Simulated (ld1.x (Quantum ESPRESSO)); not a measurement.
# Building the TM potential for Eu (Z = 63) (PBE, scalar-relativistic).

The input file (ld1.x (Quantum ESPRESSO) 7.5):

```
&input
   title='Eu', zed=63., rel=1, dft='PBE', iswitch=3,
   config='[Xe] 4f7 5d0 6s1.5 6p0.5',
   nld=3, rlderiv=4.05, eminld=-5.0, emaxld=5.0, deld=0.02
 /
 &inputp
   pseudotype=2, tm=.true., lloc=0,
   nlcc=.true.,
   file_pseudopw='Eu.UPF', file_wfcaegen='ae.wfc', file_wfcncgen='nc.wfc', file_beta='beta', file_chi='chi'
 /
3
5P  2  1   6.00   0.00  1.95  1.95  0.0
5D  3  2   0.00   0.00  3.75  3.75  0.0
5S  1  0   2.00   0.00  1.70  1.70  0.0
 &test
   configts(1)='5s2 5p6 5d0 6s1.5 6p0.5'
 /
```

Command:

```bash
ld1.x < Eu.in > Eu.out
```

Resulting log (shortened: banner, matrices, multipoles, cross overlaps and the repeated all-electron block are left out):

```
Program LD1 v.7.5
     --------------------------- All-electron run ----------------------------

     Eu
     scalar relativistic calculation

     atomic number is 63.00
     dft =PBE   lsd =0 sic =0 latt =0  beta=0.20 tr2=1.0E-14
     Exchange-correlation= PBE
                           (   1   4   3   4   0   0   0)
     mesh =1261 r(mesh) = 100.16965 a.u. xmin = -7.00 dx = 0.01250
     1 Ry =  13.60569312 eV, c = 137.03599908

     n l     nl                  e(Ry)          e(Ha)          e(eV)
     1 0     1S 1( 2.00)     -3555.2863     -1777.6431    -48372.1344
     2 0     2S 1( 2.00)      -583.8607      -291.9303     -7943.8290
     2 1     2P 1( 6.00)      -520.1684      -260.0842     -7077.2514
     3 0     3S 1( 2.00)      -128.5186       -64.2593     -1748.5849
     3 1     3P 1( 6.00)      -108.7005       -54.3503     -1478.9458
     4 0     4S 1( 2.00)       -25.5528       -12.7764      -347.6635
     4 1     4P 1( 6.00)       -19.0352        -9.5176      -258.9865
     3 2     3D 1(10.00)       -82.2207       -41.1103     -1118.6691
     5 0     5S 1( 2.00)        -3.3340        -1.6670       -45.3618
     5 1     5P 1( 6.00)        -1.7981        -0.8990       -24.4641
     4 2     4D 1(10.00)        -9.9587        -4.9793      -135.4946
     4 3     4F 1( 7.00)        -0.2491        -0.1246        -3.3895
     5 2     5D 1( 0.00)        -0.1517        -0.0758        -2.0639
     6 0     6S 1( 1.50)        -0.2946        -0.1473        -4.0078
     6 1     6P 1( 0.50)        -0.1108        -0.0554        -1.5076

     final scf error:  9.9E-15 reached in  29 iterations

     Etot =  -21688.043986 Ry,  -10844.021993 Ha, -295080.870907 eV

     Ekin =   23237.045039 Ry,   11618.522520 Ha,  316156.103889 eV
     Encl =  -52862.356781 Ry,  -26431.178391 Ha, -719229.004127 eV
     Eh   =    8421.227533 Ry,    4210.613767 Ha,  114576.637536 eV
     Exc  =    -483.959777 Ry,    -241.979888 Ha,   -6584.608205 eV

     normalization and overlap integrals

     s(1S/1S) =  1.000000  <r> =   0.0223  <r2> =    0.0007  r(max) =   0.0142
     s(2S/2S) =  1.000000  <r> =   0.0951  <r2> =    0.0107  r(max) =   0.0806
     s(2P/2P) =  1.000000  <r> =   0.0839  <r2> =    0.0086  r(max) =   0.0652
     s(3S/3S) =  1.000000  <r> =   0.2495  <r2> =    0.0711  r(max) =   0.2275
     s(3P/3P) =  1.000000  <r> =   0.2480  <r2> =    0.0713  r(max) =   0.2247
     s(4S/4S) =  1.000000  <r> =   0.5660  <r2> =    0.3615  r(max) =   0.5256
     s(4P/4P) =  1.000000  <r> =   0.5994  <r2> =    0.4086  r(max) =   0.5526
     s(3D/3D) =  1.000000  <r> =   0.2259  <r2> =    0.0600  r(max) =   0.1839
     s(5S/5S) =  1.000000  <r> =   1.3807  <r2> =    2.1463  r(max) =   1.2298
     s(5P/5P) =  1.000000  <r> =   1.6285  <r2> =    3.0196  r(max) =   1.4111
     s(4D/4D) =  1.000000  <r> =   0.6541  <r2> =    0.4967  r(max) =   0.5737
     s(4F/4F) =  1.000000  <r> =   0.9747  <r2> =    1.3325  r(max) =   0.5956
     s(5D/5D) =  1.000000  <r> =   3.2415  <r2> =   13.2391  r(max) =   2.1316
     s(6S/6S) =  1.000000  <r> =   4.2183  <r2> =   20.2298  r(max) =   3.6034
     s(6P/6P) =  1.000000  <r> =   5.9057  <r2> =   40.1140  r(max) =   4.8640

     ------------------------ End of All-electron run ------------------------

     --------------------- Generating NC pseudopotential ---------------------

      Generating local pot.: lloc=0, matching radius rcloc =   1.7000

      Computing core charge for nlcc:

       r > 1.06 : true rho core
       r < 1.06 : rho core = a sin(br)/r    a=  18.36  b=   2.50

      Integrated core pseudo-charge :  13.33

      Wfc   5P  rcut= 1.929  Using Troullier-Martins method

      Wfc   5D  rcut= 3.788  Using Troullier-Martins method

     ------------------- End of pseudopotential generation -------------------

     Computing logarithmic derivative in   4.05778
     Computing logarithmic derivative in   4.05778
     Computing the partial wave expansion
       no projector for channel:   0
     R is outside the sphere for l=    1 j= 0.00
     R is outside the sphere for l=    2 j= 0.00

     ---------------------- Testing the pseudopotential ----------------------

     Eu
     scalar relativistic calculation

     atomic number is 63.00   valence charge is 10.00
     dft =PBE   lsd =0 sic =0 latt =0  beta=0.20 tr2=1.0E-14
     mesh =1261 r(mesh) = 100.16965 xmin = -7.00 dx = 0.01250

     n l     nl             e AE (Ry)        e PS (Ry)    De AE-PS (Ry)
     1 0     5S   1( 2.00)       -3.33403       -3.33404        0.00001
     2 1     5P   1( 6.00)       -1.79807       -1.79808        0.00001
     3 2     5D   1( 0.00)       -0.15169       -0.15169        0.00000
     2 0     6S   1( 1.50)       -0.29456       -0.30447        0.00990  !
     3 1     6P   1( 0.50)       -0.11081       -0.11153        0.00072

     eps = 4.3E-15  iter = 12

     Etot =  -21688.043986 Ry,  -10844.021993 Ha, -295080.870907 eV
     Etotps =   -82.365667 Ry,     -41.182834 Ha,   -1120.641992 eV

     Ekin =      16.505973 Ry,       8.252986 Ha,     224.575197 eV
     Encl =    -114.120535 Ry,     -57.060267 Ha,   -1552.688976 eV
     Ehrt =      45.780759 Ry,      22.890379 Ha,     622.878951 eV
     Ecxc =     -31.621003 Ry,     -15.810502 Ha,    -430.225667 eV
     (Ecc =     -20.060990 Ry,     -10.030495 Ha,    -272.943674 eV)
     Epseu=       1.089140 Ry,       0.544570 Ha,      14.818503 eV

     ---------------------- End of pseudopotential test ----------------------
```

ld1.x takes every shell without a wave as core, so the model core holds the 6p, 6s electrons as well and exchange and correlation see them twice. This cancels in the reference configuration, but the file is broken for other ones, and its errors say nothing about a proper core correction.

Generation and configuration tests took about 2.2 s on one core of a shared server CPU.
